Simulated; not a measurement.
Results of a calculation; reference values are marked as such.
All-electron atom: Lr I in [Rn] 5f13.5 6d1 7s1.5 7p1 (fractional occupations, a model configuration). Code: a radial shooting solver on a logarithmic mesh with Libxc functionals. Model: Dirac Kohn-Sham, PBE, spin-unpolarised, spherical densities, finite nucleus; open shells are shared between the two j in proportion to 2j + 1; Fermi nuclear charge, rms radius 5.95 fm (estimated from 0.836 A^(1/3) + 0.57 fm).

X-ray form factor f0, the Fourier transform of the density (f0(0) = 103):

sin(theta)/lambda (1/angstrom),f0 (electrons)
0.05,101.276
0.1,97.474
0.15,93.019
0.2,88.319
0.25,83.527
0.3,78.794
0.4,70.025
0.5,62.601
0.6,56.500
0.8,47.256
1,40.578
1.25,34.303
1.5,29.292
2,21.529

Run time: the calculation behind this took 0.28 s (wall time) on one thread (processor not recorded).
